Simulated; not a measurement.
Trial structure: C3H10Ge, drawn as C[CH](C)[GeH3].

```xyz
14

C     -0.9040    -1.0419    -0.6551
Ge     1.7035    -0.1210     0.0776
C     -0.8198     1.0462     0.7520
C     -0.1571     0.2624    -0.3800
H     -1.9553    -0.8273    -0.9427
H     -0.4189    -1.5872    -1.4924
H     -0.9021    -1.6917     0.2463
H      2.3731    -0.8886    -1.0906
H      1.7485    -0.9880     1.3615
H      2.4577     1.2104     0.3240
H     -0.8155     0.4544     1.6926
H     -1.8699     1.2904     0.4844
H     -0.2743     1.9983     0.9239
H     -0.1659     0.8837    -1.3014
```
Charge 0, spin multiplicity 1.

Problem. Does this structure survive relaxation with PBE0/def2-TZVP, restricted, and what comes out?

Solution. After 7 energy evaluations the energy has fallen by 1.36 kcal/mol and the intended bonds are there. The end point (Cs): minimum.

Final geometry:
Bonds (Å): C1–C4 1.523, C1–H5 1.095, C1–H6 1.093, C1–H7 1.094, Ge2–C4 1.971, Ge2–H8 1.541, Ge2–H9 1.542, Ge2–H10 1.541, C3–C4 1.523, C3–H11 1.094, C3–H12 1.095, C3–H13 1.093, C4–H14 1.096; angles (°): C4–C1–H5 110.8, C4–C1–H6 112.1, C4–C1–H7 111.3, H5–C1–H6 107.6, H5–C1–H7 107.2, H6–C1–H7 107.6, C4–Ge2–H8 110.7, C4–Ge2–H9 109.6, C4–Ge2–H10 110.7, H8–Ge2–H9 108.5, H8–Ge2–H10 108.7, H9–Ge2–H10 108.5, C4–C3–H11 111.3, C4–C3–H12 110.8, C4–C3–H13 112.1, H11–C3–H12 107.2, H11–C3–H13 107.6, H12–C3–H13 107.6, C1–C4–Ge2 110.9, C1–C4–C3 111.7, C1–C4–H14 108.8, Ge2–C4–C3 110.9, Ge2–C4–H14 105.5, C3–C4–H14 108.8.

Another start of this set ends 16.9 kcal/mol lower at this level ([CH3][GeH]([CH3])[CH3]; C3v). The multiplicity was held at 1; other spin states were not compared, and one may lie lower. Bonds are judged by distance (1.2 times the sum of covalent radii, 1.32 for bridging hydrogen, 1.5 where pieces are held stiffly; atoms across a flat four-ring of two O, N, S or halogen bridges, and doubly bridged s-block atoms, are not joined).
